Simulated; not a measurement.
Here is a job for the program.
Input:
```yaml
crystal:
  periodic: [false, false, false]
  atoms:
    - {symbol: F, position_ang: [-1.09933277, -0.18974845, 0.05097832]}
    - {symbol: B, position_ang: [-0.01799801, 0.56075196, -0.01779468]}
    - {symbol: F, position_ang: [1.10933166, -0.12178042, -0.04109239]}
basis:
  gaussian:
    orbitals: def2-SV_P_.json
hamiltonian:
  xc: pbe0
magnetization: {spin_polarized: true, initial_magnetization: 1}
```
The basis file holds def2-SV(P) in the JSON format of the Basis Set Exchange.

Question: What is the computed <S^2> (PBE0/def2-SV(P) run with an electronic-structure code)?

Answer: 0.752

Question: Give the total energy at the level PBE0/def2-SV(P).

Answer: -224.1684 Eh

Question: What is the computed number of basis functions (PBE0/def2-SV(P))?

Answer: 42
